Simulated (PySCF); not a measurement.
Stretching NoH

Set-up: basis No cc-pVDZ-X2C, H cc-pVDZ-DK; spin-free X2C with a Gaussian nucleus; PySCF 2.14. Energies in eV from No (5f14 7s2) + H in their ground configurations at the same level. State: doublet, about 14.0 electrons in the 5f shell (Mulliken).

```tsv
R (Å)	PBE0	r²SCAN
1.794	-0.820	-1.098
1.877	-0.982	-1.249
1.961	-1.075	-1.333
2.023	-1.109	-1.361
2.086	-1.119	-1.366
2.149	-1.109	-1.351
2.232	-1.073	-1.309
2.336	-0.999	-1.230
2.462	-0.887	-1.112
2.628	-0.720	-0.940
```

Put a parabola through the three lowest points of the PBE0 curve and estimate Re, k and ωe (reduced mass 1.004 u; 1 eV/Å² = 0.16022 mdyn/Å; ωe = 1302.8·√(k/μ) cm⁻¹).

Through R = 2.023, 2.086, 2.149 Å the second-order coefficient is 2.52 eV/Å², so Re ≈ 2.086 Å, k ≈ 0.807 mdyn/Å and ωe ≈ 1168 cm⁻¹. A polynomial fit of higher order to the unrounded PBE0 energies gives Re = 2.084 Å, k = 0.806 mdyn/Å, ωe = 1167 cm⁻¹; anharmonicity and rounding make the difference.

The higher-order fit for each curve: PBE0: Re = 2.084 Å, ωe = 1167 cm⁻¹, De = 1.12 eV; r²SCAN: Re = 2.068 Å, ωe = 1183 cm⁻¹, De = 1.37 eV.

Spin–orbit coupling is left out. With d or f electrons several states lie close, and the lowest PBE0 determinant need not be the measured ground state.
